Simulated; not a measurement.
`NC[CH2][SbH2]` + NH₃ → `[NH2][SbH2]` + `CCN` at 500 K and 1 bar (ligand exchange at the Sb–C bond).

Computed with an electronic-structure code on PBE0-D4/def2-TZVP structures; ΔE is electronic, products minus reactants. CCSD(T)/CBS is the MP2 limit (def2-TZVPP, def2-QZVPP) plus CCSD(T) − MP2 in def2-TZVPP, frozen cores. This one scheme is used for every species. def2 core potentials past Kr. For Sb outer-core shells are correlated without core-valence functions, which leaves a few kJ/mol of doubt a bond. Each species was taken in one conformer, which may not be the lowest.

```tsv
species	CCSD(T)/CBS energy (Eh)	H − E (kJ/mol)	S (J/(mol·K))
`NC[CH2][SbH2]`	-375.61271	298.7	409.1
NH₃	-56.50880	108.2	211.8
`[NH2][SbH2]`	-297.10356	130.2	315.2
`CCN`	-135.01652	275.2	315.2
```

H − E and S are ideal-gas, rigid-rotor, harmonic terms from PBE0-D4/def2-TZVP, for one conformer and one mirror image of each species. 1 Eh = 2625.50 kJ/mol, R = 8.31446 J/(mol·K).

Q: By hand: ΔE, ΔH, ΔS and ΔG.

A: ΔE = (-297.10356) + (-135.01652) − (-375.61271) − (-56.50880) = 0.00143 Eh = 3.8 kJ/mol. Δ(H − E) = 130.2 + 275.2 − 298.7 − 108.2 = -1.5, so ΔH = 2.3 kJ/mol. ΔS = 315.2 + 315.2 − 409.1 − 211.8 = 9.5 J/(mol·K). ΔG = 2.3 − 500 × (9.5)/1000 = -2.5 kJ/mol.

Q: By hand: the equilibrium constant, and the temperature at which ΔG would vanish if ΔH and ΔS stayed fixed.

A: log₁₀ K = −ΔG/(RT ln 10) = 0.3. ΔG = 0 at ΔH/ΔS = 242 K, though so small a ΔH makes that figure unsure.

TΔS isn't small against ΔH here. The sign of ΔG lies within the doubt. A doubt of 5 kJ/mol in ΔE shifts log₁₀ K by 0.5 here. Other conformers and mirror images would add mixing entropy, several J/(mol·K) or more a flexible species. These are equilibria of isolated gas molecules and say nothing of rates. Largest T1 diagnostic: 0.013 (customary marks: 0.02 for closed shells, 0.045 for open ones).

Wall-clock times of runs on species here (4 to 12 atoms): PBE0-D4/def2-TZVPP single point (4 runs), 0.46 to 3.7 s each on 2 to 4 threads; CCSD(T)/def2-QZVPP single point, 10 s on 2 threads; PBE0-D4/def2-TZVP relaxation (4 runs), 2.4 to 30 s each on 2 to 4 threads; PBE0-D4/def2-TZVP vibrational analysis (4 runs), 7.5 s to 3.1 min each on 2 to 4 threads. They ran on various AMD EPYC, Arm Neoverse and Intel Xeon processors (where recorded). Some hosts were shared, so the times are rough. The program was a development build.
